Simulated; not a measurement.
All-electron atom: the samarium ion Sm2+ in [Xe] 4f6. All-electron calculation, Dirac Kohn-Sham, BLYP, spin-unpolarised, spherical densities, finite nucleus; open shells are shared between the two j in proportion to 2j + 1; Fermi nuclear charge, rms radius 5.0819 fm. Program: a radial shooting solver on a logarithmic mesh with Libxc functionals.

Normalised radial functions P(r) = r R(r) (large component), r in bohr:

r,4d3/2,4f7/2
0.001482,0.0000,0.0000
0.002009,0.0001,0.0000
0.002701,0.0002,0.0000
0.003661,0.0004,0.0000
0.004961,0.0008,0.0000
0.006724,0.0017,0.0000
0.009113,0.0038,0.0000
0.01235,0.0082,0.0000
0.0166,0.0174,0.0001
0.0225,0.0368,0.0004
0.0305,0.0753,0.0013
0.04133,0.1470,0.0038
0.05602,0.2681,0.0103
0.07592,0.4449,0.0268
0.1021,0.6420,0.0633
0.1383,0.7730,0.1397
0.1875,0.6678,0.2769
0.2541,0.1949,0.4833
0.3444,-0.5551,0.7285
0.4667,-1.2010,0.9330
0.6325,-1.3422,1.0030
0.8504,-0.9925,0.9161
1.152,-0.4931,0.7230
1.562,-0.1596,0.5014
2.117,-0.0308,0.3060
2.869,-0.0031,0.1621
3.888,-0.0001,0.0707
5.227,0.0000,0.0230
7.085,0.0000,0.0046
9.601,0.0000,0.0005

4d3/2: eigenvalue -144.49 eV, 1 radial node at r = 0.277 bohr, <r> = 0.665 bohr, 90 % of the charge inside 1.00 bohr. 4f7/2: eigenvalue -15.327 eV, 0 radial nodes, <r> = 1.00 bohr, 90 % of the charge inside 1.77 bohr.

Timing: the run behind this needed 0.21 s of wall time on one thread (processor not recorded).
